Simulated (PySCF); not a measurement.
A mixed set of molecules.

All values: CAM-B3LYP/def2-SVPD (PySCF) at GFN2-xTB geometries, gas phase, one conformer each. Core orbitals are frozen in the response; Δα² is half the sum of the squared differences of the principal polarisabilities.

(1) Rank by mean static polarisability, highest first.
A. `CSCO[SiH2]O[SiH3]`
B. `CS[SiH2]C[SiH](O)O`
C. `C=C(C)[P@H](C)=S`
D. `OCCO[SiH2]S[SiH3]`

(2) Rank by dipole moment, highest first.
A. `[CH3:1][S:2][SiH2:3][CH2:4][SiH:5]([OH:6])[OH:7]` with C1–S2–Si3–C4 -179°, S2–Si3–C4–Si5 67°, Si3–C4–Si5–O6 93°, C4–Si5–O6–H -151°, C4–Si5–O7–H -43°
B. `C[P@]1(=O)C=CC=C1[SiH3]`
C. `[OH:1][CH2:2][CH2:3][O:4][SiH2:5][S:6][SiH3:7]` with H–O1–C2–C3 168°, O1–C2–C3–O4 -63°, C2–C3–O4–Si5 40°, C3–O4–Si5–S6 172°, O4–Si5–S6–Si7 5°
D. `[CH3:1][CH2:2][O:3][SiH2:4][S:5][SiH2:6][OH:7]` with C1–C2–O3–Si4 67°, C2–O3–Si4–S5 44°, O3–Si4–S5–Si6 169°, Si4–S5–Si6–O7 -65°, S5–Si6–O7–H -49°

(3) Rank by HOMO energy, lowest first.
A. `OCCO[SiH2]S[SiH3]`
B. `CS[SiH2]C[SiH](O)O`
C. `C1=C[P@](C)(=O)C(=C1)[SiH3]`
D. `Cc1oc([SiH3])cp1`
E. `O[SiH2]S[SiH2]OCC`

Answers

(1) D (15.59 Å³), B (15.29 Å³), A (15.01 Å³), C (14.03 Å³).

(2) C (4.91 D), B (4.55 D), A (1.43 D), D (0.81 D).

(3) E (-8.70 eV), C (-8.52 eV), B (-8.23 eV), A (-8.02 eV), D (-7.74 eV).

All values together:

```tsv
SMILES	formula	μ (D)	HOMO (eV)	LUMO (eV)	α (Å³)	Δα (Å³)	electrons	α per electron (Å³)
OCCO[SiH2]S[SiH3]	C2H10O2SSi2	4.91	-8.02	0.67	15.59	4.70	82	0.190
CCO[SiH2]S[SiH2]O	C2H10O2SSi2	0.81	-8.70	0.73	15.30	4.99	82	0.187
C=C(C)[P@H](C)=S	C4H9PS	4.85	-7.75	0.41	14.03	4.04	64	0.219
C[P@]1(=O)C=CC=C1[SiH3]	C5H9OPSi	4.55	-8.52	-1.15	15.67	4.86	76	0.206
CS[SiH2]C[SiH](O)O	C2H10O2SSi2	1.43	-8.23	0.79	15.29	4.55	82	0.186
CSCO[SiH2]O[SiH3]	C2H10O2SSi2	0.85	-8.13	0.86	15.01	3.55	82	0.183
Cc1oc([SiH3])cp1	C4H7OPSi	0.85	-7.74	0.25	14.99	7.10	68	0.220
```

Conformers: `[OH:1][CH2:2][CH2:3][O:4][SiH2:5][S:6][SiH3:7]` with H–O1–C2–C3 168°, O1–C2–C3–O4 -63°, C2–C3–O4–Si5 40°, C3–O4–Si5–S6 172°, O4–Si5–S6–Si7 5°; `[CH3:1][CH2:2][O:3][SiH2:4][S:5][SiH2:6][OH:7]` with C1–C2–O3–Si4 67°, C2–O3–Si4–S5 44°, O3–Si4–S5–Si6 169°, Si4–S5–Si6–O7 -65°, S5–Si6–O7–H -49°; `[CH2:1]=[C:2]([CH3:3])[P@H:4]([CH3:5])=[S:6]` with C1–C2–P4–C5 109°; `[CH3:1][S:2][SiH2:3][CH2:4][SiH:5]([OH:6])[OH:7]` with C1–S2–Si3–C4 -179°, S2–Si3–C4–Si5 67°, Si3–C4–Si5–O6 93°, C4–Si5–O6–H -151°, C4–Si5–O7–H -43°; `[CH3:1][S:2][CH2:3][O:4][SiH2:5][O:6][SiH3:7]` with C1–S2–C3–O4 -65°, S2–C3–O4–Si5 -50°, C3–O4–Si5–O6 -175°, O4–Si5–O6–Si7 67°.

Task: How closely does the mean polarisability follow the number of electrons in this set?

Result: The correlation coefficient is 0.73; α per electron runs from 0.183 to 0.220 Å³.

Time and hardware: 7 timed runs behind this (TDDFT CAM-B3LYP/def2-SVPD; inputs of 14 to 17 atoms) needed 41 s to 3.4 min of wall time each (median 2.4 min), on one thread of Arm Neoverse V2 or Intel Xeon at 2.5 GHz (where recorded). Some hosts were shared with other jobs.
